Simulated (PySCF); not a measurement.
All values below come from PySCF with r2SCAN-D4/def2-TZVP. All species are isolated molecules in the gas phase. One relaxed conformer stands for a flexible species; it need not be the lowest. Excitations are Tamm–Dancoff values on a coarser integration grid. The basis has no diffuse functions, so Rydberg states are missing or too high.

Reference species (SMILES): `[H]/N=C/N=C` (C–N–C–N torsion 52°) (neutral, multiplicity 1).

- LUMO = -2.21 eV
- S1 excitation (TDA) = 4.70 eV

Changed species: `CN=C=N`.

**Question.** Give the shifts of the LUMO and S1 excitation (TDA).

**Answer.** the LUMO increases by 2.18 eV, to -0.03 eV; the S1 excitation (TDA) rises by 2.03 eV, to 6.73 eV.
